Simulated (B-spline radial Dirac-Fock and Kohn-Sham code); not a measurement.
Calculated with a radial B-spline solver, using ΔSCF Dirac-Fock with Breit, self-energy and vacuum polarisation, finite nucleus, configuration average. The model has no electron correlation.

Q: An atom or ion in its tabulated ground configuration has these computed binding energies (the last is its least bound level). Which is it?

```tsv
level	binding energy (eV)
L1	33641.6
L2	32656.4
M4	8623.0
N1	5235.8
N2	5027.6
N3	4481.4
N4,5	4122.9
```

A: Lr⁶¹⁺: Z = 103 with 42 electrons, [Kr] 4d6.

Q: Identify the element and charge state from the binding energies below (tabulated ground configuration; the least bound level is included).

```
level  binding energy (eV)
   M1               7953.7
   M3               5981.2
   M5               5014.3
   N2               2161.8
   N5               1340.7
   O1                753.4
 P2,3                235.9
```

A: No¹³⁺: Z = 102 with 89 electrons, [Xe] 4f14 5d10 5f7 6s2 6p2.

Q: An atom or ion in its tabulated ground configuration has these computed binding energies (the last is its least bound level). Which is it?

| level | binding energy (eV) |
| --- | --- |
| 1s | 91379.9 |
| 2p3/2 | 14268.4 |
| 3p1/2 | 4537.9 |
| 3p3/2 | 4016.7 |
| 3d3/2 | 3526.1 |
| 4d3/2 | 1242.9 |
| 4f | 937.9 |

A: Bi²⁷⁺: Z = 83 with 56 electrons, [Kr] 4d10 4f10. The hydrogen-like estimate √(E/Ry) = 82.0 for the K level lies 1.0 below Z (screening lowers it, relativity raises it); the outermost level, at 937.9 eV, fixes the charge.

Q: Identify the element and charge state from the binding energies below (tabulated ground configuration; the least bound level is included).

```tsv
level	binding energy (eV)
K	37954.4
L1	7629.1
L3	6930.9
M1	2818.9
M2	2679.3
M3	2595.6
M4,5	2410.5
```

A: Cs³⁶⁺: Z = 55 with 19 electrons, [Ar] 3d1. The hydrogen-like estimate √(E/Ry) = 52.8 for the K level lies 2.2 below Z (screening lowers it, relativity raises it); the outermost level, at 2410.5 eV, fixes the charge.

Q: An atom or ion in its tabulated ground configuration has these computed binding energies (the last is its least bound level). Which is it?

```tsv
level	binding energy (eV)
L1	8918.3
L2	8492.9
M3	2530.2
M4	2226.4
M5	2199.1
N1	1291.2
N2,3	1200.9
```

A: Sm³¹⁺: Z = 62 with 31 electrons, [Ar] 3d10 4s2 4p1.
